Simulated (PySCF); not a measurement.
Geometry:
```tsv
atom	x (Å)	y (Å)	z (Å)
Ga1	0.210	-0.353	-1.830
O2	0.170	-0.293	0.208
C3	-1.095	-0.516	0.828
C4	0.954	0.723	0.829
H5	-1.563	-1.356	0.301
H6	-1.724	0.384	0.742
H7	-0.934	-0.776	1.884
H8	0.443	1.696	0.755
H9	1.119	0.453	1.883
H10	1.911	0.758	0.295
Cl11	2.330	-0.292	-2.202
Cl12	-0.895	1.465	-2.189
Cl13	-0.846	-2.192	-2.192
```

Geometry: PBE0-D3(BJ)/def2-SVP; GIAO absolute shieldings from PySCF, gas phase, non-relativistic, averaged over equivalent atoms.

At PBE/pcSseg-1 (pcSseg-2 on Ga) (216 basis functions, 45 s wall time on 1 thread of an Arm Neoverse V1, shared host):
| atoms | σ (ppm) |
| --- | --- |
| Ga1 | 1414.3 |
| O2 | 290.9 |
| C3/C4 | 117.9 |
| H5/H6/H7/H8/H9/H10 | 27.46 |
| Cl11/Cl12/Cl13 | 894.5 |

Problem. Estimate the result of repeating the calculation with B3LYP/pcSseg-1 (pcSseg-2 on Ga).

Solution. 
```
             atoms  σ at B3LYP/pcSseg-1 (pcSseg-2 on Ga)  change
               Ga1                                1458.0   +43.7
                O2                                 300.4    +9.5
             C3/C4                                 117.8    -0.1
H5/H6/H7/H8/H9/H10                                 27.66   +0.20
    Cl11/Cl12/Cl13                                 921.3   +26.8
```

The largest change is at Ga1 (Ga bonded to 3 Cl, O). Cost: 216 basis functions, 35 s wall time on 1 thread of an Arm Neoverse V1, shared host.

Relativistic effects, spin–orbit coupling among them, are left out; they matter for Ga and for the light atoms bonded to it. The averaged H atoms aren't alike in the static structure (σ from 26 to 28 ppm); the average presumes fast exchange among these sites.
